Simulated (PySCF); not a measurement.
This PySCF input asks for the NMR shieldings of SMILES CC[Si@H]([SiH2]CC)[SiH2]N, C4H17NSi3; the geometry comes from GFN2-xTB.

```python
import basis_set_exchange as bse
import numpy as np
from pyscf import gto, dft
from pyscf.prop import nmr

atoms = """
C     4.147020    0.481300    0.143384
C     2.775691    0.253161   -0.477392
Si    1.500092   -0.447482    0.752335
Si   -0.540916   -0.667165   -0.335846
C    -1.798191   -1.334796    0.950414
C    -3.193570   -1.537828    0.375469
Si   -1.412976    1.203660   -1.400188
N    -1.865150    2.281315   -0.126250
H     4.081490    1.199822    0.957332
H     4.543769   -0.448310    0.545857
H     4.855427    0.862909   -0.591305
H     2.877312   -0.428562   -1.324001
H     2.408388    1.195591   -0.888495
H     1.461302    0.469427    1.904796
H     2.075820   -1.691706    1.295595
H    -0.456288   -1.750638   -1.346516
H    -1.438839   -2.282898    1.354728
H    -1.857188   -0.646914    1.796825
H    -3.602341   -0.595879    0.013216
H    -3.162511   -2.234354   -0.459501
H    -3.876714   -1.937055    1.124722
H    -0.425353    1.979854   -2.159427
H    -2.513651    0.939752   -2.353409
H    -2.454320    1.938677    0.615156
H    -2.139239    3.222264   -0.358362
"""
names = dict.fromkeys(["C", "Si", "N", "H"], "pcSseg-1")
basis = {el: gto.basis.parse(bse.get_basis(n, elements=[el], fmt="nwchem")) for el, n in names.items()}
mol = gto.M(atom=atoms, basis=basis, charge=0, verbose=0)
mf = dft.RKS(mol, xc="PBE0")
mf.grids.level = 2
mf.grids.alignment = dft.numint.BLKSIZE   # the property module wants whole blocks of grid points
mf.conv_tol = 1e-9
mf.kernel()

calc = nmr.RKS(mf)   # GIAO
C = mf.mo_coeff
Co = C[:, mf.mo_occ > 0]
resp = mf.gen_response(singlet=True, hermi=2)
def vind(x):   # induced exchange potential for any number of trial vectors
    d = np.einsum("pi,xij,qj->xpq", C, 2 * x.reshape(-1, C.shape[1], Co.shape[1]), Co, optimize=True)
    return np.einsum("xpq,pi,qj->xij", resp(d - d.transpose(0, 2, 1)), C, Co, optimize=True).ravel()
mo1, _ = nmr.rhf.solve_mo1(calc, with_cphf=vind)
sigma = calc.kernel(mo1)
for i, s in enumerate(sigma):   # ppm
    print("%2d %-2s %9.2f" % (i, mol.atom_pure_symbol(i), np.trace(s) / 3))
```

Task: What are the results?

Result: 
```
 0 C     171.79
 1 C     180.80
 2 Si    412.68
 3 Si    426.55
 4 C     181.58
 5 C     170.80
 6 Si    402.59
 7 N     269.56
 8 H      30.61
 9 H      30.65
10 H      30.14
11 H      31.07
12 H      30.88
13 H      27.82
14 H      27.83
15 H      28.08
16 H      30.73
17 H      31.00
18 H      30.68
19 H      30.52
20 H      30.13
21 H      26.81
22 H      26.28
23 H      32.13
24 H      31.81
```

These numbers come from an equivalent density-fitted implementation of the same equations, which agrees with the script to about 0.01 ppm for H and up to a few tenths of a ppm for heavy atoms, so last digits may differ.

Task: Turn these shieldings into chemical shifts. References, each an isolated molecule treated in the same way: $^{13}$C (186.93 ppm) and $^{29}$Si (349.16 ppm) and $^{1}$H (31.72 ppm) against TMS; $^{15}$N (267.73 ppm) vs NH3.

Result: Averaging equivalent atoms: C 5: 16.1; C 0: 15.1; C 1: 6.1; C 4: 5.3; Si 6: -53.4; Si 2: -63.5; Si 3: -77.4; N 7: -1.8; H 22: 5.43; H 21: 4.91; H 13: 3.89; H 14: 3.89; H 15: 3.64; H 18/19/20: 1.27; H 8/9/10: 1.25; H 16: 0.99; H 12: 0.84; H 17: 0.72; H 11: 0.65; H 23/24: -0.25 ppm. Experimental scales use liquid or dissolved standards, which lie at an offset from isolated NH3 (liquid NH3: subtract about 20 ppm).

Size and cost of the density-fitted run: 242 basis functions, 95 s wall time on 1 thread of an Arm Neoverse N1, shared host; peak memory 1.1 GiB.
